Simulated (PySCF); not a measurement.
C7H7N.
Geometry (GFN2-xTB, Å), atoms numbered from 1 in this order:
```xyz
15
C7H7N angstrom
N      3.4179    1.3479   -0.0937
C      2.3213    1.0071   -0.1162
C      0.9863    0.5684   -0.1338
C     -0.0426    1.4357   -0.1196
C     -1.4021    0.9521   -0.1488
C     -1.6682   -0.3312    0.1040
C     -0.5714   -1.2925    0.4519
C      0.7353   -0.9153   -0.2440
H      0.1306    2.5013   -0.0864
H     -2.1883    1.6625   -0.3552
H     -2.6824   -0.7008    0.1281
H     -0.4330   -1.2732    1.5407
H     -0.8545   -2.3103    0.1797
H      0.6766   -1.1682   -1.3098
H      1.5699   -1.4754    0.1812
```

Method: wB97X-D/def2-SVPD in PySCF (dipole) on a GFN2-xTB geometry, gas phase.

Take the most abundant isotopes and a rigid rotor. The values belong to one conformer with, in the numbering `[N:1]#[C:2][C:3]1=[CH:4][CH:5]=[CH:6][CH2:7][CH2:8]1`, C3–C4–C5–C6 15°, C5–C6–C7–C8 -32°, C6–C7–C8–C3 45°, C2–C3–C8–C7 150°.

Task: What are A, B and C (GHz)?

Result: Ia = 100.38, Ib = 334.05, Ic = 420.97 u·Å²; 505379 MHz·u·Å²/I gives 5035, 1513 and 1200 MHz, that is A = 5.0347, B = 1.5129, C = 1.2005 GHz.

Task: What kind of rotor is it?

Result: An asymmetric top. Ray's parameter κ = (2B − A − C)/(A − C) = -0.837; −1 is the prolate and +1 the oblate limit.

Task: Is it planar, by Δ = Ic − Ia − Ib?

Result: Not planar: Δ = Ic − Ia − Ib = -13.46 u·Å². For a rigid frame Δ = −2 Σ m c², so Σ m c² = 6.73 u·Å² lies off the ab plane: 4.05 from hydrogen and 2.68 from heavier atoms. The atom farthest from that plane is 1.43 Å away.

Task: Give the other two planar moments, Paa and Pbb, and the rms extents of the mass along the axes.

Result: Paa = Σ m a² = (Ib + Ic − Ia)/2 = 327.32 and Pbb = Σ m b² = (Ia + Ic − Ib)/2 = 93.65 u·Å². With the mass M = 105.06 u, the rms extents √(P/M) along a, b and c are 1.77, 0.94, 0.25 Å.

Task: Which types of transition are allowed, and where do some lines up to J = 4 fall?

Result: The dipole components are |μa| = 4.86 D, |μb| = 0.20 D, |μc| = 0.18 D. Intensities carry the squares of the components, which stand as 1.00 : 0.00 : 0.00 (a : b : c). Some lines, for components of 0.1 D or more:

| type | branch | J(Ka,Kc) | MHz | lower level (cm⁻¹) |
| --- | --- | --- | --- | --- |
| a | Q | 1(1,0) ← 1(1,1) | 312 | 0.208 |
| b | R | 2(0,2) ← 1(1,1) | 1885 | 0.208 |
| a | R | 1(0,1) ← 0(0,0) | 2713 | 0.000 |
| c | Q | 1(1,1) ← 1(0,1) | 3522 | 0.091 |
| b | Q | 1(1,0) ← 1(0,1) | 3834 | 0.091 |
| a | R | 2(1,1) ← 1(1,0) | 5739 | 0.218 |
| b | R | 4(0,4) ← 3(1,3) | 7832 | 0.634 |
| a | R | 3(2,2) ← 2(2,1) | 8140 | 0.762 |
| a | R | 3(2,1) ← 2(2,0) | 8219 | 0.763 |
| b | R | 2(1,2) ← 1(0,1) | 8636 | 0.091 |
| b | Q | 4(2,2) ← 4(1,3) | 9805 | 1.078 |
| a | R | 4(1,4) ← 3(1,3) | 10191 | 0.634 |
| c | Q | 2(2,1) ← 2(1,1) | 10566 | 0.410 |
| a | R | 4(3,2) ← 3(3,1) | 10891 | 1.648 |
| a | R | 4(2,2) ← 3(2,1) | 11032 | 1.037 |
| a | R | 4(1,3) ← 3(1,2) | 11436 | 0.697 |
| c | R | 3(1,2) ← 2(0,2) | 12762 | 0.271 |
| b | R | 2(2,0) ← 1(1,1) | 16637 | 0.208 |
| b | Q | 4(3,1) ← 4(2,2) | 18168 | 1.405 |
| b | Q | 3(3,1) ← 3(2,2) | 18402 | 1.034 |
| b | Q | 4(3,2) ← 4(2,3) | 18455 | 1.395 |
| c | R | 4(2,3) ← 3(1,3) | 22821 | 0.634 |
| b | R | 4(2,2) ← 3(1,3) | 23114 | 0.634 |
| c | Q | 4(4,1) ← 4(3,1) | 25707 | 2.011 |
| b | Q | 4(4,0) ← 4(3,1) | 25707 | 2.011 |
| c | R | 3(3,0) ← 2(2,0) | 26523 | 0.763 |
| b | R | 4(3,2) ← 3(2,1) | 29194 | 1.037 |
| c | R | 4(3,2) ← 3(2,2) | 29293 | 1.034 |

Task: Estimate the classical rotational partition function at 10 K, 50 K and 500 K.

Result: Point group C1, symmetry number σ = 1; q = (√π/σ)·√((kT/h)³/(ABC)), k/h = 20836.6 MHz/K: 1760 at 10 K, 19700 at 50 K, 623000 at 500 K.

GFN2-xTB frequencies: not computed here. No vibrational averaging or centrifugal distortion is included, and the geometry carries the error of its method. Quadrupole hyperfine structure (14N) is left out.

Timing: the TDDFT wB97X-D/def2-SVPD run behind this (15 atoms in its input) took 46 s of wall time on one thread (processor not recorded).
